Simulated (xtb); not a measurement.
Intended: C₆H₁₃O (SMILES C[C](O)CC(C)C), doublet, geometry from GFN2-xTB, xtb with GFN2-xTB with ALPB(water).

The xtb input:
```
$ xtb mol.xyz --gfn 2 --chrg 0 --uhf 1 --alpb water --json

# file mol.xyz
19

C     2.20582675    0.82958064   -0.25488535
C     1.23746100   -0.18415323    0.23702267
O     1.63216918   -1.06245548    1.23123632
C     0.03797988   -0.58907013   -0.53732483
C    -1.13647859    0.40658132   -0.40632096
C    -2.28612142   -0.01360284   -1.31650186
C    -1.59950879    0.48964260    1.04394213
H     1.69488421    1.55194552   -0.88582628
H     3.01370426    0.37941866   -0.85038058
H     2.67500820    1.36583067    0.57402247
H     2.45240173   -0.74759588    1.62503188
H    -0.28734930   -1.56502662   -0.17405392
H     0.28575508   -0.67842582   -1.60275919
H    -0.78437523    1.39583859   -0.71914719
H    -3.11339861    0.68818257   -1.23477795
H    -2.64653767   -1.00181282   -1.03857401
H    -1.96521141   -0.04500273   -2.35564818
H    -0.76836176    0.76705732    1.68769019
H    -2.38905019    1.22979960    1.15481320
```

What the program printed (banner, timings and long lists left out):

```
   ID    Z sym.   atoms
    1    6 C      1, 2, 4-7
    2    8 O      3
    3    1 H      8-19

           -------------------------------------------------
          |                Calculation Setup                |
           -------------------------------------------------

           -------------------------------------------------
          |                 G F N 2 - x T B                 |
           -------------------------------------------------

      * Solvation model:               ALPB
        Solvent                        water
        Parameter file                 internal GFN2-xTB/ALPB
        Dielectric constant                8.0200E+01
        Reference state                gsolv [1 M gas/solution]
        Free energy shift                  1.0808E-03 Eh       6.7819E-01 kcal/mol
        Temperature                        2.9815E+02 K
        Density                            1.0000E+00 kg/L
        Solvent mass                       1.8000E+01 g/mol
        Interaction kernel             P16
        Born radius scaling (c1)           1.4744E+00
        Born radii integrator          GBOBC
        Born offset                        0.0000E+00 a0       0.0000E+00 AA
        H-bond correction              true
        Ion screening                  false
        Surface tension                    1.0000E-05 Eh       1.5569E+01 dyn/cm
        Grid points                               230 per atom

          ...................................................
          :                      SETUP                      :
          :.................................................:
          :  # basis functions                  40          :
          :  # atomic orbitals                  40          :
          :  # shells                           26          :
          :  # electrons                        42          :
          :  max. iterations                   250          :
          :  Hamiltonian                  GFN2-xTB          :
          :  restarted?                      false          :
          :  GBSA solvation                   true          :
          :  PC potential                    false          :
          :  electronic temp.          300.0000000     K    :
          :  accuracy                    1.0000000          :
          :  -> integral cutoff          0.2500000E+02      :
          :  -> integral neglect         0.1000000E-07      :
          :  -> SCF convergence          0.1000000E-05 Eh   :
[...]
         :: total energy             -22.891693696437 Eh    ::
[...]
 ---------------------------------------------------------------------------
     1   6 C    3.990 --     2 C    1.063     8 H    0.974    10 H    0.965
                             9 H    0.934
     2   6 C    3.900 --     3 O    1.127     4 C    1.074     1 C    1.063
                             7 C    0.536
     3   8 O    2.163 --     2 C    1.127    11 H    0.832     7 C    0.117
     4   6 C    3.992 --     2 C    1.074    12 H    0.970    13 H    0.944
                             5 C    0.931
     5   6 C    3.987 --     7 C    1.074     6 C    1.008    14 H    0.943
                             4 C    0.931
     6   6 C    3.996 --     5 C    1.008    16 H    0.987    17 H    0.987
                            15 H    0.986
     7   6 C    3.782 --     5 C    1.074    19 H    0.974    18 H    0.966
                             2 C    0.536     3 O    0.117
     8   1 H    0.995 --     1 C    0.974
     9   1 H    0.989 --     1 C    0.934
    10   1 H    0.994 --     1 C    0.965
    11   1 H    0.851 --     3 O    0.832
    12   1 H    0.995 --     4 C    0.970
    13   1 H    0.995 --     4 C    0.944
    14   1 H    0.998 --     5 C    0.943
    15   1 H    0.998 --     6 C    0.986
    16   1 H    0.998 --     6 C    0.987
    17   1 H    0.999 --     6 C    0.987
    18   1 H    0.998 --     7 C    0.966
    19   1 H    0.997 --     7 C    0.974
 ---------------------------------------------------------------------------

Topologies differ in total number of bonds
Writing topology from bond orders to xtbtopo.mol

molecular dipole:
                 x           y           z       tot (Debye)
 q only:        2.103       0.003      -0.616
   full:        2.319       0.344      -0.715       6.231
molecular quadrupole (traceless):
                xx          xy          yy          xz          yz          zz
 q only:        5.310       3.396      -3.437       5.652      -0.510      -1.872
  q+dip:        5.716       2.687      -3.244       6.666       0.703      -2.473
   full:        5.790       2.432      -3.368       6.856       0.849      -2.421

           -------------------------------------------------
          | TOTAL ENERGY              -22.891693696437 Eh   |
          | GRADIENT NORM               0.057646188035 Eh/α |
          | HOMO-LUMO GAP               0.256035157927 eV   |
           -------------------------------------------------

normal termination of xtb
```

Question: Find the mistake and give the fix.

Answer: The line of atom 20 (H) was lost. The run ends without an error, but with the wrong result: -22.89169 Eh against -23.48545 Eh for the correct input (372.6 kcal/mol). Signs: gap 0.26 eV in place of 8.51 eV; gradient norm 0.058 Eh/bohr in place of 0.006 Eh/bohr. Mend: put the missing hydrogen line back.
```diff
 # file mol.xyz
-19
+20
+H     -1.97977593    -0.47443534     1.37412804
```
